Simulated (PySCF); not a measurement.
**How methods differ on the ionisation energy of Es⁸⁰⁺**

Es⁸⁰⁺ [Ar] 3d1 [3d3/2^1, M_J = 3/2] → Es⁸¹⁺ [Ar], as a difference of total energies. Computed with PySCF 2.14 in an even-tempered Gaussian basis (14 s from 33 bohr⁻², ratio 2.8; 13 p from 43 bohr⁻², ratio 2.8; 8 d from 43 bohr⁻², ratio 2.8; 3 f from 130 bohr⁻², ratio 3), with the two-component X2C-1e Hamiltonian. Correlated levels: [Ne] frozen; the 70 highest virtual spinors dropped. "Screened" scales the spin-orbit matrix elements by Boettger's factors to mimic the two-electron term; Breit and QED terms are absent.

```csv
method,ionisation energy (eV)
GHF (spin-free),10839.7
GMP2 (spin-free),10839.4
GHF (screened spin-orbit),11018.9
GMP2 (screened spin-orbit),11018.7
```

Breit and QED terms and the two-electron picture change are absent.

The spin-free rows lack the spin-orbit shift.

For comparison: 11010 ± 150 eV (theoretical estimate listed by NIST; NIST Atomic Spectra Database, ionization energies).
